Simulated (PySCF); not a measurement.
CH4AlFS (SMILES C[S][AlH][F]), singlet, geometry from GFN2-xTB (such geometries of metal compounds can be far from the true shape); PySCF with PBE0/6-31G, IEF-PCM(water).

Starting point, a job that works:

Here is a job for PySCF.
```python
from pyscf import gto, scf, dft, solvent

mol = gto.Mole()
mol.atom = '''
    Al    0.45618316    0.08406839    0.87807257
    F    -0.07330689    0.18124643    2.43128565
    H     1.96264594    0.12728476    0.68167315
    S    -0.81837530   -0.09912993   -0.89255186
    C     0.56696071   -0.13765755   -2.10696048
    H     1.14212800    0.78233490   -2.05259905
    H     0.10629532   -0.22944842   -3.08475099
    H     1.21055213   -0.99225401   -1.91824468
'''
mol.basis = '6-31g'
mol.verbose = 4
mol.build()

mf = dft.RKS(mol)
mf.xc = 'pbe0'
mf = mf.PCM()
mf.with_solvent.method = 'IEF-PCM'
mf.with_solvent.eps = 78.3553
mf.kernel()
```

It converges to -780.57448 Eh.

Edit:
```diff
 mf.with_solvent.method = 'IEF-PCM'
-mf.with_solvent.eps = 78.3553
+mf.with_solvent.eps = 1.78
 mf.kernel()
```

What does the program do after this edit?

The optical dielectric constant of water was typed for the static one. The run ends without an error, but with the wrong result: -780.56442 Eh against -780.57448 Eh for the correct input (6.32 kcal/mol).

Edit:
```diff
 mf = mf.PCM()
-mf.with_solvent.method = 'IEF-PCM'
+mf.with_solvent.method = 'IEFPCM-SMD'
 mf.with_solvent.eps = 78.3553
```

What happens when this is run?

The model's name is misspelt. The program stops before any SCF cycle: `RuntimeError: Unknown implicit solvent model: IEFPCM-SMD`.
